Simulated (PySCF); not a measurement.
The PySCF input:
```python
from pyscf import gto, scf, dft

mol = gto.Mole()
mol.atom = '''
    C    -0.000000   -0.000000   -0.483132
    N     0.000000    0.000000    0.641668
    H    -0.000000   -0.000000   -1.592882
'''
mol.basis = '6-31g*'
mol.charge = 1
mol.spin = 1
mol.verbose = 4
mol.symmetry = True
mol.build()

mf = dft.UKS(mol)
mf.xc = 'm062x'
mf.kernel()
mf.analyze()
```

What does this run give for the <S^2>, total energy, number of basis functions, nuclear repulsion energy, HOMO energy?


- <S^2>: 0.772
- total energy: -92.872066 Ha
- number of basis functions: 30
- nuclear repulsion energy: 24.2782 Eh
- HOMO energy: -21.85 eV

These values belong to the ²Σ⁺ state, on which the SCF converged: the hole is in a σ orbital, mostly on nitrogen, and the π orbitals are full. This is an excited state, since the ground state of HCN⁺ is ²Π, with the hole in a π orbital.
